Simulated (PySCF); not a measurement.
Ions at one geometry of [Y(CO3)]+

PySCF 2.14.0, RKS PBE0, Y def2-SVP with ECP28, O def2-SVP, C def2-SVP; non-relativistic Hamiltonian with scalar-relativistic core potentials where named; density fitting; no spin-orbit coupling; singlets restricted, open shells unrestricted. The geometry is relaxed for charge +1, singlet, vacuum:

```xyz
5

Y     0.0000    0.0000   -0.7843
O     1.1003    0.0000    0.8697
O    -1.1003    0.0000    0.8697
C     0.0000    0.0000    1.7031
O     0.0000    0.0000    2.8765
```

Energies count from the relaxed state; an electron taken off or put on is at rest in vacuum. Charges and spins are Mulliken's.

| state | energy (eV) | spin squared | charge on Y1 (e) | spin on Y1 (e) | dipole about the centre of mass (D) |
| --- | --- | --- | --- | --- | --- |
| charge +1, singlet, vacuum | 0.00 | 0.00 | 1.40 | 0.00 | 12.03 |
| charge +2, doublet, vacuum | 15.09 | 0.76 | 1.73 | 0.01 | 5.93 |

**Question.** What does the state charge 0, doublet, vacuum give?

**Answer.** energy (eV) -6.63, spin squared 0.75, charge on Y1 (e) 0.58, spin on Y1 (e) 1.04, dipole about the centre of mass (D) 7.29.

With an electron taken off (doublet) the charges change, summed by element, by Y +0.33 e, O +0.53 e, C +0.14 e. The vertical ionisation energy is 15.09 eV, against −ε(HOMO) = 12.59 eV of the relaxed state. The level lies 2.5 eV too high, as is usual for semilocal functionals and global hybrids, which keep a self-interaction error.

With an electron put on (doublet) the charges change, summed by element, by Y -0.81 e, O -0.18 e, C -0.01 e. The vertical electron affinity is 6.63 eV, against −ε(LUMO) = 8.23 eV of the relaxed state.

Open shells may have lower solutions than those found.
